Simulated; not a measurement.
Coupled-cluster diagnostics for Si2C2.

Geometry of the singlet (PBE-D4/def2-TZVP):

Cartesian coordinates in Å:
```
Si 0.2436 -1.6520 -0.3046
Si -0.2423 1.6522 0.3050
C 0.1927 0.1538 -0.6799
C -0.1941 -0.1539 0.6796
```

Correlated methods freeze 12 core orbitals. The structure comes from a short search, and lower isomers may exist.

Geometry of the charge 0 triplet (PBE-D4/def2-TZVP):

```xyz
4

Si   -0.4194    1.5971    0.8036
Si    0.4199   -1.5968   -0.8039
C    -0.3603    0.0296   -0.5734
C     0.3597   -0.0300    0.5738
```

Geometry of the charge 0 quintet (PBE-D4/def2-TZVP):

```xyz
4

Si    1.260   -1.291    0.439
Si   -1.575    0.646   -0.743
C    -0.258   -0.136    0.395
C     0.572    0.782   -0.091
```

(1) Estimate the CCSD(T) correlation energy, the shares of MP2 and (T), T1 and the reference's ⟨S²⟩ for: charge 0, singlet, own geometry in def2-TZVPP; charge 0, singlet, own geometry in def2-TZVPD; charge 0, triplet, own geometry in def2-TZVPP; charge 0, quintet, own geometry in def2-TZVPP; charge 1, doublet, vertical in def2-TZVPP; charge -1, doublet, vertical in def2-TZVPD; and the rough time on 4 threads of Arm Neoverse V2 on a shared host.

Answers

(1) 
```json
{"state": "charge 0, singlet, own geometry", "basis": "def2-TZVPP", "correlation (eV)": "-14.421", "MP2 share (%)": "90.3", "(T) share (%)": "6.3", "T1": "0.016", "⟨S²⟩ (pure)": "0.00 (0.00)", "wall time": "3.6 s", "remarks": "–"}
{"state": "charge 0, singlet, own geometry", "basis": "def2-TZVPD", "correlation (eV)": "-14.406", "MP2 share (%)": "90.2", "(T) share (%)": "6.3", "T1": "0.016", "⟨S²⟩ (pure)": "0.00 (0.00)", "wall time": "5.5 s", "remarks": "–"}
{"state": "charge 0, triplet, own geometry", "basis": "def2-TZVPP", "correlation (eV)": "-14.268", "MP2 share (%)": "88.4", "(T) share (%)": "6.8", "T1": "0.034", "⟨S²⟩ (pure)": "2.11 (2.00)", "wall time": "7.5 s", "remarks": "–"}
{"state": "charge 0, quintet, own geometry", "basis": "def2-TZVPP", "correlation (eV)": "-13.131", "MP2 share (%)": "81.9", "(T) share (%)": "6.7", "T1": "0.068", "⟨S²⟩ (pure)": "6.34 (6.00)", "wall time": "18 s", "remarks": "large T1, spin-contaminated"}
{"state": "charge 1, doublet, vertical", "basis": "def2-TZVPP", "correlation (eV)": "-13.505", "MP2 share (%)": "88.2", "(T) share (%)": "6.4", "T1": "0.028", "⟨S²⟩ (pure)": "0.80 (0.75)", "wall time": "13 s", "remarks": "–"}
{"state": "charge -1, doublet, vertical", "basis": "def2-TZVPD", "correlation (eV)": "-15.087", "MP2 share (%)": "89.9", "(T) share (%)": "6.8", "T1": "0.027", "⟨S²⟩ (pure)": "0.83 (0.75)", "wall time": "23 s", "remarks": "–"}
```
Customary marks for T1 are 0.02 (closed shells), 0.045 (open shells) and about 0.05 (3d metals). T1 exceeds 0.02 in 4 of 6 rows and 0.045 in 1; the higher it lies, the less the single-reference result can be trusted.
